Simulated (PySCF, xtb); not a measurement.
Isomers of CH2B2. Gas-phase values, no solvent. Strings in code marks are SMILES.

Quantity: electronic energy of isomers of CH2B2 relative to `B=C=B`, in kcal/mol.

Level 1: PBE-D3(BJ)/def2-TZVP // B3LYP-D3(BJ)/def2-TZVP (PySCF)
Level 2: BP86/6-31G* // B3LYP-D3(BJ)/def2-TZVP (PySCF)
Level 3: PBE/6-31G* // B3LYP-D3(BJ)/def2-TZVP (PySCF)
Level 4: GFN2-xTB (xtb)

```
species   level 2  level 3  level 4
--------  -------  -------  -------
`B1=CB1`     23.2     21.2     31.8
```

Question: What does level 1 give for each?

Answer: 
- `B1=CB1`: 21.1
